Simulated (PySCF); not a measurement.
Intended: C2H6N (SMILES C[CH]N), doublet, geometry from GFN2-xTB, CCSD/6-31G run with PySCF.

The PySCF input:
```python
from pyscf import gto, scf, cc

mol = gto.M(
    atom='''
C    -1.241027    0.218321    0.058090
C     0.041878   -0.527900    0.050800
N     1.227038    0.197028   -0.129007
H    -2.038419   -0.413925    0.444645
H    -1.163761    1.106736    0.686271
H    -1.541783    0.552528   -0.944774
H     0.062801   -1.528630   -0.347993
H     1.221493    1.093000    0.341349
H     2.065295   -0.331429    0.070216
''',
    basis='6-31g',
    charge=0,
    spin=1,
    verbose=4,
)

mf = scf.UHF(mol)
mf.kernel()

mycc = cc.CCSD(mf)
mycc.max_cycle = 3
mycc.kernel()
print('E(CCSD) = %.10f' % mycc.e_tot)
```

The log (banner, timings and long lists left out):

```
diis_start_cycle = 1
diis_space = 8
diis_damp = 0
SCF conv_tol = 1e-09
SCF conv_tol_grad = None
SCF max_cycles = 50
direct_scf = True
direct_scf_tol = 1e-13
number electrons alpha = 13  beta = 12
Set gradient conv threshold to 3.16228e-05
init E= -133.929185605943

cycle= 1 E= -133.537451214922  delta_E= 0.392  |g|= 0.189  |ddm|= 1.85
cycle= 2 E= -133.569118381187  delta_E= -0.0317  |g|= 0.0558  |ddm|= 0.322
cycle= 3 E= -133.573351383177  delta_E= -0.00423  |g|= 0.0203  |ddm|= 0.13
cycle= 4 E= -133.574007952559  delta_E= -0.000657  |g|= 0.0112  |ddm|= 0.047
cycle= 5 E= -133.574291834278  delta_E= -0.000284  |g|= 0.00441  |ddm|= 0.0367
cycle= 6 E= -133.574338214206  delta_E= -4.64e-05  |g|= 0.00157  |ddm|= 0.0154
cycle= 7 E= -133.574342306247  delta_E= -4.09e-06  |g|= 0.00073  |ddm|= 0.00424
cycle= 8 E= -133.574343052192  delta_E= -7.46e-07  |g|= 0.000288  |ddm|= 0.00179
cycle= 9 E= -133.574343209314  delta_E= -1.57e-07  |g|= 0.000125  |ddm|= 0.000913
cycle= 10 E= -133.574343236185  delta_E= -2.69e-08  |g|= 5.76e-05  |ddm|= 0.000352
cycle= 11 E= -133.574343242661  delta_E= -6.48e-09  |g|= 1.54e-05  |ddm|= 0.00021
cycle= 12 E= -133.574343243139  delta_E= -4.79e-10  |g|= 5.4e-06  |ddm|= 5.85e-05
Extra cycle  E= -133.57434324318  delta_E= -4.1e-11  |g|= 3.2e-06  |ddm|= 1.3e-05
converged SCF energy = -133.57434324318  <S^2> = 0.76086577  2S+1 = 2.0108364

******** <class 'pyscf.cc.uccsd.UCCSD'> ********
CC2 = 0
CCSD nocc = (np.int64(13), np.int64(12)), nmo = (39, 39)
max_cycle = 3
direct = 0
conv_tol = 1e-07
conv_tol_normt = 1e-06
diis_space = 6
diis_start_cycle = 0
diis_start_energy_diff = 1e+09
Init t2, MP2 energy = -0.277015118934586
Init E_corr(UCCSD) = -0.277015118944302
cycle = 1  E_corr(UCCSD) = -0.299142537986912  dE = -0.022127419  norm(t1,t2) = 0.0681967
cycle = 2  E_corr(UCCSD) = -0.307783080255594  dE = -0.00864054227  norm(t1,t2) = 0.0258562
cycle = 3  E_corr(UCCSD) = -0.312816031878255  dE = -0.00503295162  norm(t1,t2) = 0.0141006
UCCSD not converged
E(UCCSD) = -133.8871592750586  E_corr = -0.312816031878255
E(CCSD) = -133.8871592751
```

**Question.** Why isn't this the intended calculation, and what should change?

**Answer.** mycc.max_cycle is too small. The run doesn't converge: `UCCSD not converged`. Mend: leave the default.
```diff
 mycc = cc.CCSD(mf)
-mycc.max_cycle = 3
 mycc.kernel()
```
The mended run converges to -133.88732 Eh.
